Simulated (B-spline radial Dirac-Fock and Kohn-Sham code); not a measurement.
**Binding energies of Es³⁺ in different valence configurations**

Level of theory: Dirac-Fock (average of configuration) total-energy differences with a finite nucleus, the Breit interaction including its frequency dependence, and self-energy and vacuum-polarisation corrections; a radial atomic solver. Correlation and solid-state effects are left out.

Reference: the tabulated ground configuration [Rn] 5f10, with 2p3/2 20420.2 eV, 3p3/2 5307.0 eV, 4p3/2 1377.6 eV, 4f5/2 601.8 eV, 4f7/2 584.9 eV, 5p3/2 305.6 eV, Kα1 118009.5 eV, Kβ1 133122.7 eV, Lα1 16011.9 eV, Lβ2 19412.6 eV.

Q: One of these configurations gives the following shifts from the reference, in eV: average energy +25.92, 2p3/2 +18.82, 3p3/2 +19.70, 4p3/2 +19.44, 4f5/2 +19.34, 4f7/2 +19.32, 5p3/2 +17.93, Kα1 -1.13, Kβ1 -2.01, Lα1 -0.79, Lβ2 -0.55. Which?
A. [Rn] 5f9 6d1
B. [Rn] 5f9 7p1
C. [Rn] 5f8 6d2
D. [Rn] 5f9 7s1
E. [Rn] 5f8 7s2

A: E. The others give [Rn] 5f8 6d2: 2p3/2 +13.68; [Rn] 5f9 6d1: 2p3/2 +6.73; [Rn] 5f9 7p1: 2p3/2 +10.64; [Rn] 5f9 7s1: 2p3/2 +9.14.

Values without a named source are computed, but for edge energies of neutral atoms, which are taken from tables.
